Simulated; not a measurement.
A set of 12 reactions (ligand exchange), with CCSD(T)/CBS values in kJ/mol:

| reaction | ΔE |
| --- | --- |
| `N#C[CH2][AlH2]` + `NCS` → `NC[S][AlH2]` + `CC#N` | -113.7 |
| `CN[CH2][GeH3]` + `NB(O)F` → `OB(F)[NH][GeH3]` + `CNC` | -33.9 |
| `[SiH3][GaH2]` + `CC(C)=N` → `CC(C)=N[SiH3]` + `[GaH3]` | -6.7 |
| `O=C([SiH3])S[SiH3]` + `C=NC=N` → `C=N/C=N/[SiH3]` + `O=CS[SiH3]` | -47.9 |
| `O=C[SiH](F)[SiH3]` + `[GeH3][SeH]` → `[SiH3][Se][GeH3]` + `O=C[SiH2]F` | -71.2 |
| `CC[N]([GeH3])[SiH2]Cl` + `N=C=S` → `S=C=[N][GeH3]` + `CCN[SiH2]Cl` | -39.5 |
| `[SnH3][CH2]C1=CC1` + `C#CN` → `C#C[NH][SnH3]` + `CC1=CC1` | -19.2 |
| `B[Se][SiH2][SiH3]` + CH₃OH → `CO[SiH2][SiH3]` + `B[SeH]` | -20.8 |
| `[AlH2][SiH2][SiH2]Cl` + `[OH][SnH3]` → `Cl[SiH2][O][SnH3]` + `[AlH2][SiH3]` | -100.1 |
| `CC[CH](F)[AlH2]` + `NBO` → `OB[NH][AlH2]` + `CCCF` | -121.2 |
| `C[SiH2]P` + CH₃OH → `CO[SiH2]P` + CH₄ | -96.0 |
| `C[O][Ga]([OH])[Cl]` + HBr → `[OH][Ga]([Cl])[Br]` + CH₃OH | -69.8 |

Computed with an electronic-structure code on PBE0-D4/def2-TZVP structures; ΔE is electronic, products minus reactants. CCSD(T)/CBS is the MP2 limit (def2-TZVPP, def2-QZVPP) plus CCSD(T) − MP2 in def2-TZVPP, frozen cores. This one scheme is used for every species. Functionals use def2-TZVPP. B3LYP here is the variant with VWN-RPA as its local correlation; programs differ in this. Elements past krypton have def2 core potentials. For Br, Ga, Ge, Se, Sn outer-core shells are correlated without core-valence functions, which leaves a few kJ/mol of doubt a bond. Scalar relativity is left out up to krypton. Each species was taken in one conformer, which may not be the lowest. Close contacts that the SMILES don't draw, and that count in the energies: Cl···Al 2.53 Å in `[AlH2][SiH2][SiH2]Cl`.

(1) Give the mean, mean absolute and largest difference (level minus CCSD(T)/CBS, kJ/mol) for: PBE-D4, PBE0-D4, B3LYP-D4, ωB97X-V, PBE, r2SCAN, B3LYP, SCS-MP2/def2-TZVPP, CCSD/def2-TZVPP, HF/def2-QZVPP, SCS-MP2/def2-QZVPP, HF/CBS(def2), MP2/CBS(def2), CCSD/CBS(def2). (Best estimate.)

The largest T1 diagnostic in the set is 0.019, for `N=C=S` (customary mark 0.02).

CCSD(T)/CBS is a level of theory with its own doubt, and the functionals carry their triple-zeta basis error, so these figures describe this set and don't rank the functionals.

## Answers

(1) The calculation gave: 
```tsv
level	mean	mean absolute	largest
PBE-D4	8.9	9.3	33.4
PBE0-D4	4.8	6.5	22.4
B3LYP-D4	-0.9	3.3	8.9
ωB97X-V	-1.0	3.7	7.9
PBE	7.9	9.2	30.6
r2SCAN	0.7	3.1	10.3
B3LYP	-2.5	5.8	-14.5
SCS-MP2/def2-TZVPP	-5.2	6.0	-13.4
CCSD/def2-TZVPP	-2.2	3.6	-8.4
HF/def2-QZVPP	-17.2	17.2	-49.5
SCS-MP2/def2-QZVPP	-5.4	5.8	-13.7
HF/CBS(def2)	-17.3	17.3	-49.9
MP2/CBS(def2)	-2.8	3.9	-12.2
CCSD/CBS(def2)	-2.0	2.2	-7.4
```

Wall-clock times of runs on species here (2 to 16 atoms): PBE-D4/def2-TZVPP single point (46 runs), 0.3 to 7 s each on 2 to 4 threads, plus one NVIDIA H100 GPU for 2 of the runs; wB97X-V/def2-TZVPP single point (46 runs), 0.75 to 17 s each on 2 to 4 threads, plus one NVIDIA H100 GPU for 2 of the runs; PBE0-D4/def2-TZVP relaxation (46 runs), 0.85 to 94 s each on 2 to 4 threads, plus one NVIDIA H100 GPU for 3 of the runs; PBE0-D4/def2-TZVP vibrational analysis (35 runs), 1.7 s to 4.8 min each on 2 to 4 threads, plus one NVIDIA H100 GPU for one of the runs. They ran on various AMD EPYC, Arm Neoverse and Intel Xeon processors (where recorded). Some hosts and some GPUs were shared with other jobs. The program was a development build.
